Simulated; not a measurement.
`C[O][In]([CH3])[SH]` + `[CH3][Sn][Br]` → `[CH3][In]([SH])[Br]` + `C[O][Sn][CH3]`  (redistribution)

Gas-phase electronic energies from the program, PBE0-D4/def2-TZVP geometries. CCSD(T)/CBS adds triple-zeta CCSD(T) − MP2 to the extrapolated MP2 energy (def2 sets, frozen cores). Functionals use def2-TZVPP. HSE06 is defined as in plane-wave codes. def2 core potentials past Kr. For Br, In, Sn outer-core shells are correlated without core-valence functions, which leaves a few kJ/mol of doubt a bond. Scalar relativity is left out up to krypton. One conformer a species, not always the lowest.

| level | ΔE (kJ/mol) |
| --- | --- |
| PBE0-D4 | -30.1 |
| r2SCANh | -30.7 |
| HSE06 | -28.7 |
| CCSD/def2-SVP | -29.5 |
| MP2/def2-TZVPP | -32.2 |
| CCSD/def2-TZVPP | -31.1 |
| HF/def2-QZVPP | -30.0 |
| CCSD/CBS(def2) | -28.5 |

(1) What does CCSD(T)/CBS give? (An estimate is asked.)

Largest T1 diagnostic among the species: 0.017.

## Answers

(1) The calculation gave: -29.2 kJ/mol. The listed levels differ from it by -0.9, -1.5, 0.5, -0.3, -3.0, -1.9, -0.8, 0.7 kJ/mol.

Leaving LDA and LC-ωPBE aside and taking each functional with its dispersion term where it has one, the values, not all of them listed here, spread over 3.2 kJ/mol, from B97M-V to PBE-D4. LDA lies −4.1 kJ/mol from PBE without D4.

CCSD(T)/CBS has its own doubt, a few kJ/mol and more with outer-core shells, so smaller differences from it don't rank the levels.

Wall-clock times of runs on species here (6 to 12 atoms): LC-wPBE/def2-TZVPP single point (3 runs), 4.3 to 6.5 s each on 2 to 4 threads, plus one NVIDIA H100 GPU for one of the runs; PBE0-D4/def2-TZVP vibrational analysis (4 runs), 45 s to 5 min each on 2 to 4 threads, plus one NVIDIA H100 GPU for 2 of the runs. The processor was AMD EPYC 7R13 (where recorded). Some hosts and some GPUs were shared, and the program was a development build.
